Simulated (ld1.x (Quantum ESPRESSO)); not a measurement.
## Plane-wave convergence, PAW potential for Pu

| Item | Value |
| --- | --- |
| Element | plutonium |
| Generator | ld1.x (Quantum ESPRESSO) 7.5 |
| Type | PAW |
| Functional | PBEsol |
| Relativity | scalar-relativistic |
| Frozen core | [Xe] 4f14 5d10 |
| Valence charge | 16 |
| Reference configuration | 5f6 6s2 6p6 6d0 7s0 7p0 (charge +2) |
| Partial waves | 6s (bound): rcut 1.85, rcutus 2.45 bohr; 7s (bound, empty): rcut 1.85, rcutus 2.45 bohr; 6p (bound): rcut 2.55, rcutus 3.00 bohr; 7p (bound, empty): rcut 2.55, rcutus 3.00 bohr; 6d (bound, empty): rcut 3.95, rcutus 4.30 bohr; 6d channel at 0.65 Ry: rcut 3.95, rcutus 4.30 bohr; 5f (bound): rcut 0.75, rcutus 1.00 bohr; 5f channel at -0.8 Ry: rcut 0.75, rcutus 1.00 bohr |
| Local potential | all-electron potential smoothed inside 3.30 bohr (lloc = -1) |
| Core correction | Bessel-smoothed model core inside 1.00 bohr |
| Augmentation charge | BESSEL, radius 0.75 bohr |

The pseudo-atom Hamiltonian at the reference potential is diagonalised in spherical Bessel functions j_l(qr) that vanish at 20 bohr, with q² up to the cutoff. All-electron valence levels (Ry): 6s -4.5922, 7s -1.0624, 6p -2.6294, 7p -0.7021, 6d -0.9623, 5f -1.1193.

Problem. How do the lowest levels (Ry) of each channel move with the cutoff, and are there ghosts?

Solution.

| cutoff (Ry) | s #1 | s #2 | s #3 | p #1 | p #2 | p #3 | d #1 | f #1 | Σ f·Δε (mRy) |
| --- | --- | --- | --- | --- | --- | --- | --- | --- | --- |
| 8 | -4.5891 | -1.0281 | -0.4253 | -2.6278 | -0.6533 | -0.3045 | -0.9622 | -0.3252 | 4781.2 |
| 15 | -4.5919 | -1.0609 | -0.4364 | -2.6294 | -0.7015 | -0.3236 | -0.9623 | -0.3408 | 4672.8 |
| 21 | -4.5921 | -1.0623 | -0.4370 | -2.6294 | -0.7018 | -0.3238 | -0.9623 | -0.3498 | 4617.9 |
| 35 | -4.5922 | -1.0624 | -0.4370 | -2.6294 | -0.7021 | -0.3239 | -0.9623 | -0.3939 | 4353.1 |
| 45 | -4.5922 | -1.0625 | -0.4370 | -2.6294 | -0.7022 | -0.3239 | -0.9623 | -0.4825 | 3821.3 |
| 60 | -4.5922 | -1.0625 | -0.4370 | -2.6294 | -0.7022 | -0.3239 | -0.9623 | -0.7129 | 2438.9 |
| 90 | -4.5922 | -1.0625 | -0.4370 | -2.6294 | -0.7022 | -0.3239 | -0.9623 | -1.0521 | 403.7 |
| 110 | -4.5922 | -1.0625 | -0.4370 | -2.6294 | -0.7022 | -0.3239 | -0.9623 | -1.1087 | 64.2 |
| 160 | -4.5922 | -1.0625 | -0.4370 | -2.6294 | -0.7022 | -0.3239 | -0.9623 | -1.1185 | 5.6 |
| 200 | -4.5922 | -1.0625 | -0.4370 | -2.6294 | -0.7022 | -0.3239 | -0.9623 | -1.1191 | 2.2 |
| 300 | -4.5922 | -1.0625 | -0.4370 | -2.6294 | -0.7022 | -0.3239 | -0.9623 | -1.1194 | 0.4 |
| 400 | -4.5922 | -1.0625 | -0.4370 | -2.6294 | -0.7022 | -0.3239 | -0.9623 | -1.1194 | 0.0 |

Result: no extra level below or beside the all-electron valence levels (s, p, d, f tested); 10 mRy is reached at 140 Ry and 1 mRy at 230 Ry.

Test run stopped at test 1 of 7 (negative rho).

Timing: the calculation behind this took 1.5 s of wall time on one thread (processor not recorded).
